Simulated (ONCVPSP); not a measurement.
**Building the ONCV potential for gold (revPBE, scalar-relativistic).**

The input file (ONCVPSP 4.0.1):

```
# ATOM AND REFERENCE CONFIGURATION
# atsym  z   nc   nv     iexc    psfile
  Au 79.00    9    4  -102130      upf
#
#   n    l    f
    1    0    2.00
    2    0    2.00
    2    1    6.00
    3    0    2.00
    3    1    6.00
    3    2   10.00
    4    0    2.00
    4    1    6.00
    4    2   10.00
    4    3   14.00
    5    0    2.00
    5    1    6.00
    5    2   10.00
#
# PSEUDOPOTENTIAL AND OPTIMIZATION
# lmax
    3
#
#   l,   rc,      ep,       ncon, nbas, qcut
    0    1.60    0.00    3    6    6.00
    1    1.30    0.00    4    8    9.80
    2    2.20    0.00    4    9    8.30
    3    0.95    0.00    4    8   14.70
#
# LOCAL POTENTIAL
# lloc, lpopt,  rc(5),   dvloc0
    4    5    0.80    0.00
#
# VANDERBILT-KLEINMAN-BYLANDER PROJECTORs
# l, nproj, debl
    0    1    1.80
    1    3    2.60
    2    2    3.90
    3    1    2.40
#
# MODEL CORE CHARGE
# icmod, fcfact, rcfact
    2    0.70    0.95
#
# LOG DERIVATIVE ANALYSIS
# epsh1, epsh2, depsh
   -6.00    5.00    0.04
#
# OUTPUT GRID
# rlmax, drl
    6.00    0.01
#
# TEST CONFIGURATIONS
# ncnf
    4
# nvcnf
#   n    l    f
    5
    4    3   14.00
    5    0    2.00
    5    1    6.00
    5    2   10.00
    6    0    1.00
#
    4
    4    3   14.00
    5    0    2.00
    5    1    6.00
    5    2    9.00
#
    4
    4    3   14.00
    5    0    2.00
    5    1    6.00
    5    2    8.00
#
    5
    4    3   14.00
    5    0    2.00
    5    1    6.00
    5    2    9.00
    6    0    2.00
#
```

Command:

```bash
oncvpsp.x < Au.dat > Au.out
```

Output (shortened: citation, most of the input echo, consistency checks and plot data are left out):

```
ONCVPSP  (Optimized Norm-Conservinng Vanderbilt PSeudopotential)
scalar-relativistic version 4.0.1

#   n    l    f        energy (Ha)
    1    0    2.00    -2.9693044E+03
    2    0    2.00    -5.2414392E+02
    2    1    6.00    -4.5306328E+02
    3    0    2.00    -1.2394648E+02
    3    1    6.00    -1.0333422E+02
    3    2   10.00    -8.1348029E+01
    4    0    2.00    -2.7145080E+01
    4    1    6.00    -2.0388191E+01
    4    2   10.00    -1.2283586E+01
    4    3   14.00    -3.2872002E+00
    5    0    2.00    -4.2904698E+00
    5    1    6.00    -2.5078662E+00
    5    2   10.00    -5.6008695E-01

Reference configufation results
  iterations    26
  all-electron total energy (Ha)   -1.90119202D+04

Begin loop to  construct optimized pseudo wave functions
and semi-local pseudopoentials for all angular momenta

Calculating optimized projector #   1

 for l=   0

    Fraction of norm inside rc  0.973034
    Optimizing pswf for qcut=   6.01 a_B^-1,  ecut=  18.04 Ha
    Residual kinetic energy error=  1.01D-04 Ha

    Energy error per electron        Cutoff
         Ha          eV             Ha
         0.01000     0.27211        6.57
         0.00100     0.02721       12.94
         0.00010     0.00272       18.14
         0.00001     0.00027       58.60

   Wellstate for l =  1  n =  6
     eigenvalue =   0.0921
     asymptotic potential =   0.5921
     half-point radius =  2.6717

   Wellstate for l =  1  n =  7
     eigenvalue =   2.6921
     asymptotic potential =   3.1921
     half-point radius =  2.5559

Calculating optimized projector #   1

 for l=   1

    Fraction of norm inside rc  0.759974
    Optimizing pswf for qcut=   9.79 a_B^-1,  ecut=  47.91 Ha
    Residual kinetic energy error=  1.76D-05 Ha

    Energy error per electron        Cutoff
         Ha          eV             Ha
         0.01000     0.27211       29.29
         0.00100     0.02721       37.39
         0.00010     0.00272       43.43
         0.00001     0.00027       59.67

Calculating optimized projector #   2

 for l=   1

    Fraction of norm inside rc  0.062449
    Optimizing pswf for qcut=   9.79 a_B^-1,  ecut=  47.91 Ha
    Residual kinetic energy error=  7.71D-06 Ha

    Energy error per electron        Cutoff
         Ha          eV             Ha
         0.01000     0.27211       22.54
         0.00100     0.02721       34.12
         0.00010     0.00272       41.55
         0.00001     0.00027       47.75

Calculating optimized projector #   3

 for l=   1

    Fraction of norm inside rc  0.047651
    Optimizing pswf for qcut=   9.79 a_B^-1,  ecut=  47.91 Ha
    Residual kinetic energy error=  2.27D-05 Ha

    Energy error per electron        Cutoff
         Ha          eV             Ha
         0.01000     0.27211       26.12
         0.00100     0.02721       36.76
         0.00010     0.00272       43.94
         0.00001     0.00027       56.11

   Wellstate for l =  2  n =  8
     eigenvalue =   3.3399
     asymptotic potential =   3.8399
     half-point radius =  3.9091

Calculating optimized projector #   1

 for l=   2

    Fraction of norm inside rc  0.844207
    Optimizing pswf for qcut=   8.29 a_B^-1,  ecut=  34.39 Ha
    Residual kinetic energy error=  3.42D-09 Ha

    Energy error per electron        Cutoff
         Ha          eV             Ha
         0.01000     0.27211       15.50
         0.00100     0.02721       19.93
         0.00010     0.00272       23.65
         0.00001     0.00027       26.75

Calculating optimized projector #   2

 for l=   2

    Fraction of norm inside rc  0.148474
    Optimizing pswf for qcut=   8.29 a_B^-1,  ecut=  34.39 Ha
    Residual kinetic energy error=  3.74D-08 Ha

    Energy error per electron        Cutoff
         Ha          eV             Ha
         0.01000     0.27211       16.41
         0.00100     0.02721       20.97
         0.00010     0.00272       24.94
         0.00001     0.00027       28.52

Calculating optimized projector #   1

 for l=   3

    Fraction of norm inside rc  0.954698
    Optimizing pswf for qcut=  14.68 a_B^-1,  ecut= 107.75 Ha
    Residual kinetic energy error=  1.17D-02 Ha

    Energy error per electron        Cutoff
         Ha          eV             Ha
         0.01000     0.27211      110.43
         0.00100     0.02721      287.34
         0.00010     0.00272      382.20

Construct Vanderbilt / Kleinmman-Bylander projectors

B matrix Hermiticity error, ll=   1
   1   2    4.7090E-04
   1   3   -9.1215E-04
   2   3    1.8089E-04

  Orthonormal projector coefficients  2.7507E+01  4.7340E+00  6.3698E-01

B matrix Hermiticity error, ll=   2
   1   2    3.4884E-04

  Orthonormal projector coefficients  1.5217E+01  1.8557E+00

Model core correction analysis
  based on d2Exc/dn_idn_j

d2excae - all-electron derivatives

   -3.066908D-02   -1.119080D-02   -7.493147D-03   -2.929514D-03
   -1.119068D-02   -3.047898D-02   -2.586600D-02   -1.274916D-02
   -7.493096D-03   -2.586609D-02   -2.505585D-02   -1.577999D-02
   -2.929511D-03   -1.274926D-02   -1.578003D-02   -1.798778D-02

d2excps - pseudofunction derivatives with no core correction

   -5.125740D-02   -2.415806D-02   -1.067308D-02   -3.457894D-03
   -2.415806D-02   -2.819186D-02   -2.228853D-02   -1.146974D-02
   -1.067306D-02   -2.228832D-02   -2.623297D-02   -1.644883D-02
   -3.457903D-03   -1.146975D-02   -1.644888D-02   -1.828396D-02

rms 2nd derivative error    7.147709E-03

amplitude prefactor, scale prefactor
    7.0218    1.3119

d2excps - pseudofunction derivatives with core correction

   -3.403497D-02   -1.698552D-02   -9.366901D-03   -3.190303D-03
   -1.698553D-02   -2.152418D-02   -2.143027D-02   -1.128629D-02
   -9.366857D-03   -2.143016D-02   -2.587969D-02   -1.637715D-02
   -3.190306D-03   -1.128629D-02   -1.637719D-02   -1.827811D-02

rms 2nd derivative error    3.630980E-03

Pseudoatom total energy -551.308786

Diagnostic tests using Vanderbilt-Kleinman-Bylander pseudopotentials
  1 or more projectors used as specified by nproj input data

   l    rcore       rmatch      e in        delta e   norm test  slope test

   0   1.6037727   1.6524667  -4.2904698   0.0000299   1.0000452   1.0000262

   1   1.3008089   1.3403042  -2.5078662  -0.0000184   1.0002310   1.0002598
   1   1.3008089   1.3403042   0.0921338   0.0000167   1.0005454   1.0005454
   1   1.3008089   1.3403042   2.6921338   0.0001214   1.0006784   1.0006784

   2   2.2020937   2.2689540  -0.5600869   0.0000001   1.0000674   1.0000771
   2   2.2020937   2.2689540   3.3399131   0.0000270   1.0002072   1.0002072

   3   0.9530561   0.9819930  -3.2872002  -0.0000216   0.9999717   1.0000254

 Testing for bound ghosts
   n   l    E NL Schr. Eq   E Basis Diag.   E Cutoff

       0                      -11.077860     31.12  WARNING - GHOST(-)
   1   0       -4.290440       -4.290308     31.12

   2   1       -2.507885       -2.507811    233.79

   3   2       -0.560087       -0.559988     91.57

   4   3       -3.287222       -3.286941    327.87

 Testing for highly-localized positive-energy ghosts
       l    <radius>/rc     E Basis Diag.   E Cutoff

       1        0.444152       13.746514    233.79  WARNING - GHOST(+)

Test configuration 0

   n   l     f        eae           eps        diff
   1   0  2.0000-2969.30444057
   2   0  2.0000 -524.14391692
   2   1  6.0000 -453.06327567
   3   0  2.0000 -123.94648086
   3   1  6.0000 -103.33422280
   3   2 10.0000  -81.34802917
   4   0  2.0000  -27.14508029
   4   1  6.0000  -20.38819130
   4   2 10.0000  -12.28358649
   4   3 14.0000   -3.28720020   -3.28722178   -2.16D-05
   5   0  2.0000   -4.29046976   -4.29043988    2.99D-05
   5   1  6.0000   -2.50786620   -2.50788459   -1.84D-05
   5   2 10.0000   -0.56008695   -0.56008685    9.60D-08

    Total energies and differences
      AE_ref= -1.90119202D+04  AE_tst= -1.90119202D+04  dif=  0.00D+00
      PS_ref= -5.51308786D+02  PS_tst= -5.51308786D+02  dif=  7.01D-11
      PSP excitation error= -7.01D-11

Test configuration 1

psatom: WARNING lschvkbb convergence error n,l,iter=   2   0   2
ea(ii),et,emin,emax -4.802505E-01 -5.282756E-01 -5.282756E-01 -5.282756E-01
run_config: WARNING for fully non-local PS atom, stg. 2
 WARNING no output for configuration 2

Test configuration 2

   n   l     f        eae           eps        diff
   1   0  2.0000-2969.79232708
   2   0  2.0000 -524.63318010
   2   1  6.0000 -453.55250938
   3   0  2.0000 -124.43476924
   3   1  6.0000 -103.82250289
   3   2 10.0000  -81.83653642
   4   0  2.0000  -27.63273684
   4   1  6.0000  -20.87581485
   4   2 10.0000  -12.77121725
   4   3 14.0000   -3.77451191   -3.77260064    1.91D-03
   5   0  2.0000   -4.77328646   -4.77256401    7.22D-04
   5   1  6.0000   -2.98422186   -2.98404712    1.75D-04
   5   2  9.0000   -1.00146403   -1.00141432    4.97D-05

    Total energies and differences
      AE_ref= -1.90119202D+04  AE_tst= -1.90111439D+04  dif=  7.76D-01
      PS_ref= -5.51308786D+02  PS_tst= -5.50532440D+02  dif=  7.76D-01
      PSP excitation error= -8.80D-05

Test configuration 3

   n   l     f        eae           eps        diff
   1   0  2.0000-2970.34337714
   2   0  2.0000 -525.18605726
   2   1  6.0000 -454.10539709
   3   0  2.0000 -124.98524579
   3   1  6.0000 -104.37296613
   3   2 10.0000  -82.38746130
   4   0  2.0000  -28.18152818
   4   1  6.0000  -21.42448089
   4   2 10.0000  -13.31980103
   4   3 14.0000   -4.32234535   -4.31717733    5.17D-03
   5   0  2.0000   -5.31203373   -5.31062455    1.41D-03
   5   1  6.0000   -3.51322597   -3.51268045    5.46D-04
   5   2  8.0000   -1.49018440   -1.48994518    2.39D-04

    Total energies and differences
      AE_ref= -1.90119202D+04  AE_tst= -1.90099019D+04  dif=  2.02D+00
      PS_ref= -5.51308786D+02  PS_tst= -5.49290282D+02  dif=  2.02D+00
      PSP excitation error= -2.37D-04

Test configuration 4

psatom: WARNING lschvkbb convergence error n,l,iter=   2   0   2
ea(ii),et,emin,emax -8.305057E-01 -9.135563E-01 -9.135563E-01 -9.135563E-01
run_config: WARNING for fully non-local PS atom, stg. 2
 WARNING no output for configuration 5
```

Note: ghosts flagged at negative energy: s at -301.4 eV; GHOST(+) flagged for p at 374.1 eV. A true bound ghost makes a file unfit for plane-wave use.

The run took about 3.5 s on one core of a shared server CPU.
